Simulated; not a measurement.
Reactions of `C[SiH](C)[AlH][NH2]`.

Computed with an electronic-structure code on PBE0-D4/def2-TZVP structures; ΔE is electronic, products minus reactants. CCSD(T)/CBS adds triple-zeta CCSD(T) − MP2 to the extrapolated MP2 energy (def2 sets, frozen cores). This one scheme is used for every species. def2 core potentials past Kr. For I outer-core shells are correlated without core-valence functions, which leaves a few kJ/mol of doubt a bond. Each species was taken in one conformer, which may not be the lowest. Close contacts that the SMILES don't draw, and that count in the energies: H···B 1.32 Å in `CB[BH][AlH][NH2]`.

Task: Order these by ΔE at CCSD(T)/CBS, lowest first. (Best estimate.)
A. `C[SiH](C)[AlH][NH2]` + `C#CO[SiH3]` → `C[SiH](C)O[SiH3]` + `C#[C][AlH][NH2]`
B. `C[SiH](C)[AlH][NH2]` + CH₃OH → `C[SiH](C)CO` + `[NH2][AlH2]`
C. `C[SiH](C)[AlH][NH2]` + `Cl[SiH]1CN1` → `C[SiH](C)[AlH][Cl]` + `N[SiH]1CN1`
D. `C[SiH](C)[AlH][NH2]` + `[AlH2][Cl]` → `C[SiH](C)[AlH][Cl]` + `[NH2][AlH2]`
E. `C[SiH](C)[AlH][NH2]` + `CBBOC` → `CB[BH][AlH][NH2]` + `CO[SiH](C)C`
F. `C[SiH](C)[AlH][NH2]` + HCl → `[NH2][AlH][Cl]` + `C[SiH2]C`
G. `C[SiH](C)[AlH][NH2]` + `C=N` → `C=[N][AlH][NH2]` + `C[SiH2]C`
H. `C[SiH](C)[AlH][NH2]` + `[AlH2][I]` → `C[SiH](C)I` + `[NH2][AlH][AlH2]`

Result: A (-289.9 kJ/mol), F (-175.9 kJ/mol), G (-72.3 kJ/mol), C (-37.0 kJ/mol), E (-23.1 kJ/mol), D (-4.5 kJ/mol), B (+12.1 kJ/mol), H (+52.1 kJ/mol).

Largest T1 diagnostic: 0.013, for `CBBOC`.

Wall times of runs on species here (2 to 15 atoms): PBE0-D4/def2-TZVP relaxation (22 runs), 0.65 to 96 s each on 2 to 4 threads, plus one NVIDIA H100 GPU for one of the runs; PBE0-D4/def2-TZVP vibrational analysis (18 runs), 1.5 s to 3.8 min each on 2 to 4 threads. They ran on various AMD EPYC, Arm Neoverse and Intel Xeon processors (where recorded). Some hosts and some GPUs were shared with other jobs. The program was a development build.
